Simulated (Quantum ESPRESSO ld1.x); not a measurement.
U30+, configuration [Kr] 4d10 4f14 5s2. All-electron calculation, scalar-relativistic Kohn-Sham, PW91, spin-unpolarised, spherical densities, point nucleus. Program: ld1.x of Quantum ESPRESSO 7.5.

Normalised radial functions P(r) = r R(r), r in bohr:

r              3p       5p
0.001369   0.0346   0.0104
0.001782   0.0526   0.0158
0.002321   0.0799   0.0239
0.003022   0.1208   0.0361
0.003935   0.1815   0.0543
0.005124   0.2703   0.0808
0.006672   0.3971   0.1185
0.008688   0.5720   0.1704
0.01131    0.8017   0.2380
0.01473    1.0807   0.3190
0.01918    1.3787   0.4030
0.02498    1.6235   0.4660
0.03252    1.6901   0.4675
0.04235    1.4156   0.3566
0.05514    0.6695   0.0994
0.07181   -0.5159  -0.2689
0.0935    -1.8242  -0.5921
0.1217    -2.7063  -0.6171
0.1585    -2.7188  -0.1752
0.2064    -1.9412   0.5420
0.2688    -0.9596   0.9354
0.35      -0.3086   0.4776
0.4558    -0.0590  -0.6216
0.5935    -0.0059  -1.4484
0.7728    -0.0003  -1.3420
1.006     0.0000  -0.6675
1.31      0.0000  -0.1690
1.706     0.0000  -0.0189
2.222      0.0000  -0.0008

3p: eigenvalue -5295.5 eV, 1 radial node at r = 0.0646 bohr, <r> = 0.152 bohr, 90 % of the charge inside 0.227 bohr. 5p (empty): eigenvalue -922.10 eV, 3 radial nodes at r = 0.0595, 0.170, 0.396 bohr, <r> = 0.663 bohr, 90 % of the charge inside 0.926 bohr.

The run behind this took 0.81 s (wall time) on one thread (processor not recorded).
